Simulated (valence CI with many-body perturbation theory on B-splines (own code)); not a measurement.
## Db22+: electric-dipole lines

Method: relativistic CI+MBPT: five valence electrons over a frozen Dirac-Fock core [Xe] 4f14 5d10, a basis of 7 s, 7 p, 7 d, 7 f, 4 g, 2 h functions for each j, with the one-electron correlation potential Σ1, the two-electron term Σ2, the three-electron term Σ3, Breit, model QED; selected CI, second order for the rest, scaled by the run's own slope (own B-spline code, finite nucleus).

No measured spectrum was set against this ion. As an estimate, terms of the open shell hold to a few per cent of their energy, and close levels can change places; configurations with another count of f electrons can be misplaced by thousands of cm⁻¹. Core correlation moves these levels by up to 13000 cm⁻¹, and in measured spectra 5 to 20 % of such shifts remained as error; rates that hang on mixing are uncertain with them. Among the levels kept, up to 390 cm⁻¹ of a level comes from second order outside the variational space, and about a tenth of that is noise between levels of different J, which matters for small intervals. The start configuration was taken from a lighter ion of the sequence.

Lines 51 to 100 of 123 in falling wavelength, among levels below 156980 cm⁻¹, chosen from the strongest by gf and those to the six lowest levels. Wavelengths and rates use the calculated energies, so an error of 2000 cm⁻¹ moves a line at 177.7 nm by 3.6 % and its rate by three times that or more. Electric multipoles are in the length gauge, E1 and E2 with the static RPA response of the core. Weak lines are less certain than strong ones. Lines between different terms over intervals too small for the method are left out, as are lines whose strength nearly cancels. The highest levels of a list are the least certain.

Levels are named by their leading jj configuration (3d3/2^4 stands for four electrons in 3d with j = 3/2), which in mixed levels can hold well under half, so a name can repeat and another be missing. Letters in brackets count levels of one name in rising energy.

| λ vac (nm) | Upper | Lower | A (s⁻¹) | S (a.u.) with core polarisation | S without |
| --- | --- | --- | --- | --- | --- |
| 177.7 | (5f5/2^3 5f7/2 6s) J=9/2 | (5f5/2 5f7/2^2 6s^2) J=9/2 [a] | 2.33e+03 | 6.45e-05 | 9.36e-05 |
| 173.2 | (5f5/2^3 5f7/2 6s) J=3/2 | (5f5/2 5f7/2^2 6s^2) J=3/2 [a] | 9.26e+02 | 9.49e-06 | 1.36e-05 |
| 172.4 | (5f5/2^3 5f7/2 6s) J=13/2 | (5f5/2 5f7/2^2 6s^2) J=11/2 [a] | 1.49e+04 | 5.25e-04 | 7.71e-04 |
| 170.1 | (5f5/2^4 6s) J=3/2 | (5f5/2^2 5f7/2 6s^2) J=1/2 | 2.15e+04 | 2.09e-04 | 3.06e-04 |
| 170.1 | (5f5/2^4 6s) J=3/2 | (5f5/2^2 5f7/2 6s^2) J=3/2 [b] | 1.42e+04 | 1.38e-04 | 2.01e-04 |
| 166.2 | (5f5/2^3 5f7/2 6s) J=7/2 | (5f5/2 5f7/2^2 6s^2) J=7/2 [a] | 2.71e+03 | 4.91e-05 | 7.14e-05 |
| 165.9 | (5f5/2^3 5f7/2 6s) J=13/2 | (5f5/2 5f7/2^2 6s^2) J=15/2 | 9.36e+01 | 2.95e-06 | 4.35e-06 |
| 165.2 | (5f5/2^3 5f7/2 6s) J=5/2 | (5f5/2 5f7/2^2 6s^2) J=3/2 [a] | 1.84e+03 | 2.46e-05 | 3.57e-05 |
| 163.1 | (5f5/2^4 6s) J=7/2 | (5f5/2^2 5f7/2 6s^2) J=9/2 [a] | 2.64e+03 | 4.53e-05 | 6.61e-05 |
| 160.5 | (5f5/2^4 6s) J=5/2 | (5f5/2^2 5f7/2 6s^2) J=5/2 [b] | 3.28e+04 | 4.02e-04 | 5.85e-04 |
| 160.0 | (5f5/2^4 6s) J=5/2 | (5f5/2^2 5f7/2 6s^2) J=3/2 [b] | 1.12e+05 | 1.36e-03 | 1.99e-03 |
| 159.9 | (5f5/2^3 5f7/2 6s) J=7/2 | (5f5/2 5f7/2^2 6s^2) J=9/2 [a] | 1.10e+03 | 1.77e-05 | 2.58e-05 |
| 158.8 | (5f5/2^3 5f7/2 6s) J=11/2 | (5f5/2^2 5f7/2 6s^2) J=9/2 [b] | 6.17e+02 | 1.46e-05 | 2.20e-05 |
| 157.4 | (5f5/2^4 6s) J=9/2 | (5f5/2^2 5f7/2 6s^2) J=7/2 [a] | 3.36e+04 | 6.45e-04 | 9.41e-04 |
| 156.3 | (5f5/2^3 5f7/2 6s) J=5/2 | (5f5/2 5f7/2^2 6s^2) J=7/2 [a] | 3.79e+03 | 4.28e-05 | 6.26e-05 |
| 148.0 | (5f5/2^3 5f7/2 6s) J=11/2 | (5f5/2^2 5f7/2 6s^2) J=11/2 [b] | 5.30e+03 | 1.02e-04 | 1.50e-04 |
| 144.8 | (5f5/2^3 5f7/2 6s) J=9/2 | (5f5/2^2 5f7/2 6s^2) J=9/2 [b] | 9.24e+03 | 1.38e-04 | 2.03e-04 |
| 141.8 | (5f5/2^4 6s) J=5/2 | (5f5/2^2 5f7/2 6s^2) J=7/2 [b] | 1.20e+04 | 1.01e-04 | 1.47e-04 |
| 138.4 | (5f5/2^4 6s) J=9/2 | (5f5/2^2 5f7/2 6s^2) J=9/2 [a] | 2.70e+04 | 3.53e-04 | 5.16e-04 |
| 137.7 | (5f5/2^3 5f7/2 6s) J=13/2 | (5f5/2 5f7/2^2 6s^2) J=13/2 [a] | 6.72e+03 | 1.21e-04 | 1.77e-04 |
| 137.0 | (5f5/2^4 6s) J=7/2 | (5f5/2^3 6s^2) J=5/2 | 6.52e+01 | 6.63e-07 | 1.23e-06 |
| 135.7 | (5f5/2^3 5f7/2 6s) J=9/2 | (5f5/2^2 5f7/2 6s^2) J=11/2 [b] | 1.49e+04 | 1.84e-04 | 2.75e-04 |
| 130.5 | (5f5/2^3 5f7/2 6s) J=1/2 | (5f5/2^2 5f7/2 6s^2) J=1/2 | 9.25e+04 | 2.03e-04 | 2.95e-04 |
| 130.5 | (5f5/2^3 5f7/2 6s) J=1/2 | (5f5/2^2 5f7/2 6s^2) J=3/2 [b] | 4.16e+04 | 9.12e-05 | 1.32e-04 |
| 129.9 | (5f5/2^4 6s) J=3/2 | (5f5/2^2 5f7/2 6s^2) J=5/2 [a] | 6.13e+04 | 2.65e-04 | 3.89e-04 |
| 129.9 | (5f5/2^4 6s) J=3/2 | (5f5/2^2 5f7/2 6s^2) J=3/2 [a] | 1.07e+04 | 4.62e-05 | 6.85e-05 |
| 127.4 | (5f5/2^4 6s) J=5/2 | (5f5/2^2 5f7/2 6s^2) J=7/2 [a] | 9.28e+03 | 5.69e-05 | 8.37e-05 |
| 124.9 | (5f5/2^3 5f7/2 6s) J=13/2 | (5f5/2^2 5f7/2 6s^2) J=11/2 [b] | 1.82e+03 | 2.46e-05 | 3.62e-05 |
| 124.4 | (5f5/2^3 5f7/2 6s) J=7/2 | (5f5/2^2 5f7/2 6s^2) J=5/2 [b] | 2.88e+04 | 2.19e-04 | 3.24e-04 |
| 123.9 | (5f5/2^4 6s) J=5/2 | (5f5/2^2 5f7/2 6s^2) J=5/2 [a] | 3.11e+03 | 1.75e-05 | 2.61e-05 |
| 123.9 | (5f5/2^4 6s) J=5/2 | (5f5/2^2 5f7/2 6s^2) J=3/2 [a] | 4.42e+02 | 2.49e-06 | 3.64e-06 |
| 122.9 | (5f5/2^3 5f7/2 6s) J=3/2 | (5f5/2^2 5f7/2 6s^2) J=5/2 [b] | 1.23e+04 | 4.52e-05 | 6.53e-05 |
| 122.6 | (5f5/2^3 5f7/2 6s) J=3/2 | (5f5/2^2 5f7/2 6s^2) J=1/2 | 8.94e+04 | 3.25e-04 | 4.75e-04 |
| 122.6 | (5f5/2^3 5f7/2 6s) J=3/2 | (5f5/2^2 5f7/2 6s^2) J=3/2 [b] | 5.46e+04 | 1.98e-04 | 2.89e-04 |
| 121.5 | (5f5/2^3 5f7/2 6s) J=9/2 | (5f5/2^2 5f7/2 6s^2) J=7/2 [b] | 1.74e+03 | 1.54e-05 | 2.22e-05 |
| 118.8 | (5f5/2^3 5f7/2 6s) J=5/2 | (5f5/2^2 5f7/2 6s^2) J=5/2 [b] | 5.19e+04 | 2.58e-04 | 3.75e-04 |
| 118.5 | (5f5/2^3 5f7/2 6s) J=5/2 | (5f5/2^2 5f7/2 6s^2) J=3/2 [b] | 5.58e+04 | 2.75e-04 | 4.04e-04 |
| 117.3 | (5f5/2^4 6s) J=9/2 | (5f5/2^2 5f7/2 6s^2) J=11/2 [a] | 5.70e+02 | 4.54e-06 | 6.60e-06 |
| 114.1 | (5f5/2^3 5f7/2 6s) J=11/2 | (5f5/2^2 5f7/2 6s^2) J=13/2 | 2.24e+03 | 1.97e-05 | 2.89e-05 |
| 113.1 | (5f5/2^3 5f7/2 6s) J=13/2 | (5f5/2^2 5f7/2 6s^2) J=15/2 | 6.05e+03 | 6.05e-05 | 8.83e-05 |
| 112.9 | (5f5/2^3 5f7/2 6s) J=7/2 | (5f5/2^2 5f7/2 6s^2) J=7/2 [b] | 7.08e+04 | 4.02e-04 | 5.87e-04 |
| 110.8 | (5f5/2^3 5f7/2 6s) J=9/2 | (5f5/2^2 5f7/2 6s^2) J=7/2 [a] | 2.27e+05 | 1.52e-03 | 2.23e-03 |
| 108.2 | (5f5/2^3 5f7/2 6s) J=5/2 | (5f5/2^2 5f7/2 6s^2) J=7/2 [b] | 1.42e+03 | 5.31e-06 | 7.79e-06 |
| 107.7 | (5f5/2^3 5f7/2 6s) J=11/2 | (5f5/2^2 5f7/2 6s^2) J=9/2 [a] | 8.44e+02 | 6.24e-06 | 9.00e-06 |
| 105.4 | (5f5/2^3 5f7/2 6s) J=1/2 | (5f5/2^2 5f7/2 6s^2) J=3/2 [a] | 1.10e+04 | 1.27e-05 | 1.84e-05 |
| 105.1 | (5f5/2^4 6s) J=3/2 | (5f5/2^3 6s^2) J=5/2 | 3.18e+05 | 7.28e-04 | 1.06e-03 |
| 103.6 | (5f5/2^3 5f7/2 6s) J=7/2 | (5f5/2^2 5f7/2 6s^2) J=7/2 [a] | 2.76e+05 | 1.21e-03 | 1.76e-03 |
| 101.3 | (5f5/2^3 5f7/2 6s) J=7/2 | (5f5/2^2 5f7/2 6s^2) J=5/2 [a] | 1.60e+05 | 6.58e-04 | 9.63e-04 |
| 101.1 | (5f5/2^4 6s) J=5/2 | (5f5/2^3 6s^2) J=5/2 | 6.41e+04 | 1.96e-04 | 2.90e-04 |
| 101.0 | (5f5/2^3 5f7/2 6s) J=9/2 | (5f5/2^2 5f7/2 6s^2) J=9/2 [a] | 1.74e+05 | 8.84e-04 | 1.29e-03 |

Run time: the run behind this took 24 min on one thread of Intel Xeon at 2.3 GHz. The host was shared with other jobs.
